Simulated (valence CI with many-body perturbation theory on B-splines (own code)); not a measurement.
Sensitivity of CI+MBPT for Fm XCV

Calculated by valence CI with perturbative core correlation (CI+MBPT): four valence electrons over a frozen Dirac-Fock core [He], radial functions for each j: 6 s, 6 p, 5 d, 3 f, 1 g, with the one-electron correlation potential Σ1 (screened to all orders), the two-electron term Σ2, the three-electron term Σ3, Breit, model QED; selected single and double excitations, second order for the rest, scaled by the run's own slope (own B-spline code, finite nucleus).

No measured spectrum was set against this ion. As an estimate, large intervals hold to a few tenths of a per cent, small ones and those within an open d or f shell to about a per cent.

The reference run has the lowest level (2s^2 2p1/2^2) J=0 and an ionisation energy of 38436.4 eV. Its largest variational space holds 7292 state functions.

Levels are named by their leading jj configuration (3d3/2^4 stands for four electrons in 3d with j = 3/2), which in mixed levels can hold well under half, so a name can repeat and another be missing. Letters in brackets count levels of one name in rising energy.

Changed runs:
A. correlating orbitals by l 3 3 3 2 1 → 4 4 3 0 0
B. shift of the energy in Σ1 (hartree) 0 → 106.711; highest l in the core sums 6 → 5
C. core polarisation of operators on → off
D. start configuration 2s2 2p2 → 2s4 (bad on purpose)

Excitation energies of the reference run in Ry, and shifts in cm⁻¹:

| Level | Reference | A | B | C |
| --- | --- | --- | --- | --- |
| (2s^2 2p1/2 2p3/2) J=1 | 446.82 | -638 | +68 | 0 |
| (2s^2 2p1/2 2p3/2) J=2 | 447.87 | +243 | +68 | 0 |
| (2s 2p1/2^2 2p3/2) J=2 | 484.18 | -568 | +12 | 0 |
| (2s 2p1/2^2 2p3/2) J=1 | 494.22 | +695 | +12 | 0 |
| (2s^2 2p3/2^2) J=2 | 899.92 | -311 | +136 | 0 |
| (2s^2 2p3/2^2) J=0 | 907.27 | +303 | +137 | 0 |
| (2s 2p1/2 2p3/2^2) J=2 [a] | 928.71 | -1220 | +80 | 0 |
| (2s 2p1/2 2p3/2^2) J=3 | 931.95 | -167 | +80 | 0 |
| (2s 2p1/2 2p3/2^2) J=0 | 940.71 | +364 | +80 | 0 |
| (2s 2p1/2 2p3/2^2) J=1 [a] | 943.16 | +322 | +80 | 0 |
| (2s 2p1/2 2p3/2^2) J=2 [b] | 943.29 | +1232 | +80 | 0 |
| (2s 2p1/2 2p3/2^2) J=1 [b] | 943.86 | +529 | +80 | 0 |
| Ionisation energy (eV) | 38436.4 | -0.27 | +0.014 | 0 |

No effect on these energies: C.

Run D: It gave no result: a shell was given more electrons than it holds. The program said: "a valence shell holds more than 4l+2 electrons".

Run times: 4 of the runs behind this needed 4.9 to 5.7 s of wall time each, on one thread of Arm Neoverse V1. The hosts were shared, so the times are rough.
